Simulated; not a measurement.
A geometry optimisation was started from the structure below. ScH2, start shape: linear.

```xyz
3

Sc     0.0000     0.0000     0.0000
H      0.0000     0.0000     1.9438
H      0.0000     0.0000    -1.9438
```
Charge 0, spin multiplicity 2.

Calculation: PBE-D3(BJ)/def2-TZVP, unrestricted.

After 4 energy evaluations the energy has fallen by 0.80 kJ/mol and the intended bonds are there, in a shape that is linear. The end point (D∞h): saddle of order 2, 653i, 552i cm⁻¹. The lowest imaginary mode moves mainly H2, H3. The symmetry of the start probably held the run here.
Pushed off the saddle, the structure relaxes by a further 52.9 kJ/mol and now the bonds are those of the previous point, in a shape that is bent, 116° (now against before: H–Sc 1.82 against 1.91 Å; sorted bond angles differing by up to 64°, perhaps another electronic state). The end point (C2v): minimum.

Final distances Sc1–H2 1.817 Å, Sc1–H3 1.817 Å; angles at Sc1 116°.

At the end point <S²> = 0.75. The multiplicity was held at 2; other spin states were not compared, and one may lie lower. At the first point: This linear structure has bending modes that are not degenerate, as happens for one component of a Π or Δ state; one real determinant describes such a state only in part. Bonds are judged by distance (1.2 times the sum of covalent radii, 1.32 for bridging hydrogen, 1.5 where pieces are held stiffly; atoms across a flat four-ring of two O, N, S or halogen bridges, and doubly bridged s-block atoms, are not joined).
